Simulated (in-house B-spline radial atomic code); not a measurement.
A run on Br+ (an excited or competing configuration) that did not converge. Method: scalar-relativistic (X2C) wB97X, spin-polarised, spherical fractional occupations, exact exchange averaged over the configuration, Fermi nucleus of rms radius 4.1629 fm; computed with a B-spline radial code for spherical atoms.

Command:
```bash
python run_scf.py task.json out
```
Settings (nuclear radius in fm, mass in u):
```
Z                35
configuration    [Ne] 3s2 3p5 3d10 4s2 4p4 5f1
hamiltonian      x2c
method           wb97x
spin_polarised   True
nucleus          fermi
rms_radius       4.1629
atomic_mass      78.91834
speed_of_light   137.035999084
exact_exchange   averaged over the configuration
```

First and last ten iterations of the last attempt (damped for 15 steps, keeping 80 % of the old Fock matrix, then DIIS):
```
 iter        energy (Eh)    residual
    1       -2596.475711    4.05e-01
    2       -2597.890976    1.94e-01
    3       -2598.348438    1.23e-01
    4       -2598.550410    7.75e-02
    5       -2598.637969    4.84e-02
    6       -2598.675740    3.17e-02
    7       -2598.692136    2.39e-02
    8       -2598.699387    1.83e-02
    9       -2598.702697    1.41e-02
   10       -2598.704275    1.10e-02
  111       -2598.706342    3.18e-04
  112       -2598.706349    2.59e-04
  113       -2598.706334    2.50e-04
  114       -2598.706312    2.20e-04
  115       -2598.706311    2.20e-04
  116       -2598.706307    2.17e-04
  117       -2598.706304    3.89e-04
  118       -2598.706415    3.75e-04
  119       -2598.706470    4.22e-04
  120       -2598.706461    1.13e-03
 not converged after 120 iterations
```

The smallest residual met was 2.1e-04; the threshold is about 3e-07. No energy from this run should be used. Time taken, with all properties: 49 s on 1 thread of Arm Neoverse N1, on a shared host.
